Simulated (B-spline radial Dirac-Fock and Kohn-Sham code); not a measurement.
**Cm⁶⁰⁺: scattering cross sections and density moments**

System: Cm⁶⁰⁺ in the configuration 1s2 2s2 2p6 3s2 3p6 3d10 4s2 4p6.

The computed values come from a radial atomic solver: Dirac-Fock orbitals of the configuration average with a finite nucleus.

| Quantity | Value |
| --- | --- |
| Sum of ⟨r⟩ | 5.073 bohr |
| Sum of ⟨r²⟩ | 1.117 bohr² |
| Sum of ⟨1/r⟩ | 720.87 per bohr |
| Langevin diamagnetic susceptibility | -0.885 × 10⁻⁶ cm³/mol |
| Lamb shielding (α²/3)Σ⟨1/r⟩ | 12800 ppm |

Coherent scattering is the Thomson cross section weighted by f₀², without anomalous dispersion; incoherent scattering is Klein-Nishina weighted by S. The Lamb formula is the non-relativistic shielding expression. Electron correlation is left out. A dash stands where the photon energy is too low for the impulse approximation behind that column.

```csv
hν (keV),coherent (b),incoherent (b),incoherent per electron (b)
8.0478,786.4,–,–
10,750.5,–,–
17.4793,595.1,–,–
20,545.0,3.896,0.108
30,386.2,5.982,0.166
50,215.3,8.649,0.240
100,79.34,11.40,0.317
500,5.000,9.676,0.269
```

Incoherent scattering overtakes coherent scattering between 100 and 500 keV.
